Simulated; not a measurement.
Po32+, configuration [Kr] 4d10 4f6. Method: scalar-relativistic Kohn-Sham, PBE, spin-unpolarised, spherical densities, point nucleus; computed with a radial shooting solver on a logarithmic mesh with Libxc functionals.

Radial electron density D(r) = 4 pi r^2 rho(r):

```
   r/bohr * D(r) (the largest magnitude, 160, reaches the edge; | marks zero)
 0.001005 |    *
 0.001308 |      *
  0.00169 |         *
   0.0022 |             *
 0.002842 |                 *
 0.003701 |                       *
 0.004781 |                             *
 0.006225 |                                  *
 0.008042 |                                      *
  0.01047 |                                        *
  0.01353 |                                      *
  0.01761 |                                   *
  0.02275 |                                    *
  0.02963 |                                         *
  0.03827 |                                                  *
  0.04983 |                                                      *
  0.06437 |                                                *
  0.08382 |                                          *
   0.1083 |                                               *
    0.141 |                                                  *
   0.1821 |                                     *
   0.2371 |                         *
   0.3063 |                            *
   0.3989 |                         *
   0.5152 |           *
   0.6709 | *
   0.8667 *
    1.128 *
    1.458 *
```

D(r) has 4 maxima, at r = 0.0101, 0.0483, 0.132, 0.334 bohr, and minima at 0.0199, 0.0859, 0.249 bohr, inside which lie 1.86, 11.03, 29.92 electrons.

Run time: the calculation behind this took 0.12 s (wall time) on one thread (processor not recorded).
